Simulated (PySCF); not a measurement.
C₄H₇, doublet, at a GFN2-xTB geometry. Base run: DF-BLYP/6-311++G** in PySCF.

Input for PySCF:
```python
from pyscf import gto, scf, dft
import numpy

mol = gto.Mole()
mol.atom = '''
    C     0.00788728    1.06774097    0.04664582
    C    -0.00763800   -1.03399532   -0.04517160
    C    -1.08467578    0.06806734    0.00750974
    C     1.08556611    0.05246214   -0.00224423
    H     0.01578849    2.13736921    0.09337410
    H    -0.01599358   -1.62576582   -0.95751018
    H    -0.00859656   -1.70312770    0.81208260
    H    -1.73307724    0.04050504    0.89034144
    H    -1.74043106    0.11741518   -0.86891810
    H     1.74141305    0.01552159    0.87472563
    H     1.73405923    0.09243173   -0.88453390
'''
mol.basis = '6-311++g**'
mol.spin = 1
mol.verbose = 4
mol.build()
print('smallest overlap eigenvalue', numpy.linalg.eigvalsh(mol.intor('int1e_ovlp'))[0])

mf = dft.UKS(mol)
mf.xc = 'blyp'
mf = mf.density_fit(auxbasis='def2-universal-jkfit')
mf.kernel()
mf.analyze()
```

Variants of this job, named by their change (a row with threshold = t calls `scf.addons.remove_linear_dep_(mf, threshold=t, lindep=t)`, so the trigger `lindep` is set to the same value):

| change | ΔE vs base (mEh) | basis functions | orbitals kept | dipole (D) | SCF cycles | outcome |
|---|---|---|---|---|---|---|
| base | 0.000 | 137 | 137 | 0.24 | 10 | converged |
| remove_linear_dep_ threshold = 1e-3 | - | 137 | - | - | 50 | not converged |
| cart = on | -2.774 | 141 | 141 | 0.24 | 11 | converged |
| remove_linear_dep_ threshold = 1e-4 | 0.010 | 137 | 136 | 0.24 | 11 | converged |
| remove_linear_dep_ threshold = 1e-2 | - | 137 | - | - | 50 | not converged |
| remove_linear_dep_ threshold = 1e-5 | 0.010 | 137 | 136 | 0.24 | 11 | converged |
| remove_linear_dep_ threshold = 1e-8 | 0.000 | 137 | 137 | 0.24 | 10 | converged |
| remove_linear_dep_ threshold = 1e-6 | 0.000 | 137 | 137 | 0.24 | 10 | converged |

Open shells are given as the SCF converged; they aren't shown to be the lowest states, and a large step between rows can be another state.
